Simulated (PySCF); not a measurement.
Positional isomers: n-butane trifluoromethyl+silyl. Isolated molecules, 0 K electronic values unless said otherwise. One relaxed conformer stands for each flexible species; it need not be the lowest. Strings in code marks are SMILES. All members: neutral, multiplicity 1. Level: M06-2X/def2-TZVP // B3LYP-D3(BJ)/def2-SVP (PySCF), beside PBE-D3(BJ)/def2-TZVP // B3LYP-D3(BJ)/def2-SVP (PySCF) at the same geometries. Delta-SCF ions had no search for a lower state.  The removal energy is E(N − 1 electrons) − E(N electrons) at the parent's geometry.

| species | vertical ionisation energy (Delta-SCF), PBE (eV) | vertical ionisation energy (Delta-SCF), M06-2X (eV) |
|---|---|---|
| `C[C@@H]([SiH3])CCC(F)(F)F` (Si–C–C–C torsion -63°, C–C–C–C torsion -176°) | 9.99 | 10.54 |
| `C[C@H]([C@@H](C)[SiH3])C(F)(F)F` (C–C–C–Si torsion 71°) | 10.00 | withheld |
| `C[C@@H]([SiH3])[C@H](C)C(F)(F)F` (Si–C–C–C torsion 66°) | 10.03 | 10.59 |
| `FC(F)(F)CCCC[SiH3]` | 10.07 | 10.80 |
| `CC[C@@](C)([SiH3])C(F)(F)F` (C–C–C–Si torsion 56°) | 10.11 | 10.72 |
| `CC[C@@H](C[SiH3])C(F)(F)F` (C–C–C–C torsion 173°, C–C–C–Si torsion -63°) | 10.22 | 11.17 |
| `CCC[C@@H]([SiH3])C(F)(F)F` (C–C–C–C torsion 176°, C–C–C–Si torsion 59°) | 10.30 | 11.12 |

Fit y = a + b·x, y being the vertical ionisation energy (Delta-SCF) at the first level, to the 6 complete rows by least squares, with x = the PBE value in eV. Give a, b and the rms residual, and predict the withheld value.

Means of the 6 rows: x̄ = 10.12, ȳ = 10.823 eV. Σ(x − x̄)² = 0.07 and Σ(x − x̄)(y − ȳ) = 0.1481, so b = 2.116 and a = ȳ − b·x̄ = -10.591 eV. The rms residual is 0.082 eV. At x = 10 the line gives 10.57 eV. The run for `C[C@H]([C@@H](C)[SiH3])C(F)(F)F` (C–C–C–Si torsion 71°) gave 10.60 eV, so the line is off by 0.03 eV, within twice the rms residual.

Codes: PySCF.
